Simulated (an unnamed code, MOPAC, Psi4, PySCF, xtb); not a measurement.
Pair of molecules: AsH3 (SMILES [AsH3]) (first 4 atoms) with H4OSi (SMILES O[SiH3]); geometry from B3LYP-D3(BJ)/def2-TZVP, rigid monomers moved along the line of their centres of mass till As1···H7 is 2.99 Å.
(charge 0, multiplicity 1):
```xyz
10

As    -0.37087    -0.12669    -0.24454
H     -1.82746    -0.18720    -0.67451
H      0.14982    -0.50947    -1.62038
H     -0.25697     1.36492    -0.51510
O      0.84686    -1.36813     3.29184
Si     0.72396    -0.10952     4.34849
H      0.58791    -1.20010     2.37635
H      1.60894     1.02197     3.96986
H      1.12903    -0.63298     5.66875
H     -0.66425     0.41445     4.42480
```

```
level                                                 interaction energy (kJ/mol)  minus MP2/CBS(def2-SVPD, def2-TZVPPD) + ΔCCSD(T)/def2-SVPD  cost
----------------------------------------------------  ---------------------------  ----------------------------------------------------------  ----
GFN-FF                                                                       -9.1                                                         1.4     -
AM1                                                                          -1.1                                                         9.4     -
PM3                                                                           8.7                                                        19.2     -
PM6                                                                          -0.8                                                         9.7     -
PM7                                                                          -3.0                                                         7.5     -
GFN1-xTB                                                                     -7.4                                                         3.1     -
GFN2-xTB                                                                    -10.2                                                         0.3     -
HF/3-21G (no counterpoise)                                                  -10.8                                                        -0.3     -
HF/6-31G*                                                                    -6.3                                                         4.2     -
HF/def2-SVPD                                                                 -6.4                                                         4.1     -
HF/def2-TZVPPD                                                               -6.1                                                         4.4     -
PBE/def2-TZVPPD                                                             -10.0                                                         0.5    ×1
PBE-D3(BJ)/def2-TZVPPD                                                      -13.2                                                        -2.7    ×1
PBE-D4/def2-TZVPPD                                                          -13.4                                                        -2.9    ×1
BP86/6-31G* (no counterpoise)                                                -8.2                                                         2.3     -
r2SCAN/def2-TZVPPD                                                           -9.8                                                         0.7    ×2
r2SCAN-D3(BJ)/def2-TZVPPD                                                   -11.3                                                        -0.8    ×2
r2SCAN-D4/def2-TZVPPD                                                       -11.1                                                        -0.6    ×2
B3LYP/3-21G (no counterpoise)                                               -14.5                                                        -4.0     -
B3LYP/6-31G*                                                                 -8.2                                                         2.3     -
B3LYP/6-31G* (no counterpoise)                                               -9.5                                                         1.0     -
B3LYP-D3(BJ)/def2-TZVPPD                                                    -12.6                                                        -2.1    ×1
B3LYP-D4/def2-TZVPPD                                                        -12.3                                                        -1.9    ×1
PBE0/def2-TZVPPD                                                             -9.6                                                         0.9    ×1
PBE0-D3(BJ)/def2-TZVPPD                                                     -12.9                                                        -2.4    ×1
PBE0-D4/def2-TZVPPD                                                         -12.9                                                        -2.4    ×1
M06-2X/6-31G* (no counterpoise)                                             -10.9                                                        -0.5     -
wB97X-V/def2-TZVPPD                                                         -11.4                                                        -0.9    ×3
wB97M-V/def2-TZVPPD                                                         -10.8                                                        -0.4    ×4
MP2/6-31G*                                                                   -9.4                                                         1.1     -
MP2/6-31G* (no counterpoise)                                                -12.7                                                        -2.2     -
MP2/def2-SVPD                                                               -10.3                                                         0.2     -
MP2/def2-TZVPPD                                                             -10.6                                                        -0.1  ×0.8
MP2/CBS(def2-SVPD, def2-TZVPPD)                                             -10.9                                                        -0.4     -
SCS-MP2/def2-SVPD                                                            -9.0                                                         1.5     -
SCS-MP2/def2-TZVPPD                                                          -9.2                                                         1.2     -
CCSD/def2-SVPD                                                               -9.2                                                         1.3     -
CCSD(T)/def2-SVPD                                                            -9.9                                                         0.5    ×5
MP2/CBS(def2-SVPD, def2-TZVPPD) + ΔCCSD(T)/def2-SVPD                        -10.5                                                         0.0    ×5
SAPT0/aug-cc-pVDZ                                                           -11.3                                                        -0.8     -
```

 The comparison column counts from a level with limits of its own.

The rows run from -14.5 (B3LYP/3-21G (no counterpoise)) to 8.7 kJ/mol (PM3). In def2-SVPD the value moves HF -6.4, MP2 -10.3, CCSD -9.2, CCSD(T) -9.9, a shift of -3.6 from HF to CCSD(T). From def2-SVPD to def2-TZVPPD MP2 changes by -0.3. The dispersion term adds -3.2 in PBE-D3(BJ), -3.4 in PBE-D4, -1.5 in r2SCAN-D3(BJ). The 5 functionals in def2-TZVPPD without D3 or D4 span 1.8, from wB97X-V to PBE0.

Counterpoise-corrected where a basis set is named; no monomer relaxation. Rows marked so take none.

Cores are frozen in the correlated methods. Filled d and f shells under p-block atoms count as core. CBS: X⁻³ extrapolation of the correlation energy, Hartree–Fock from the larger set. Rows in 3-21G, 6-31G* carry no dispersion term and start afresh at each structure (6-31G* with six Cartesian d functions); the Pople sets are all-electron and without relativity. MP2/6-31G* freezes PySCF's default core, which leaves 3d correlated. The state reached by AM1, PM3, PM6, PM7 isn't checked; PM7 holds dispersion and hydrogen-bond terms.

Programs: unnamed code (Gaussian orbitals); MOPAC for AM1, PM3, PM6, PM7 (differences of heats of formation); Psi4 for SAPT; PySCF for 3-21G rows, 6-31G* rows, the dispersion terms; xtb for the GFN methods.

Costs are rough ratios of core time to PBE/def2-TZVPPD (about 9 s over the structures, on one shared machine); a dash marks a level with no comparable run of its own.

The unnamed code is a first-principles code.
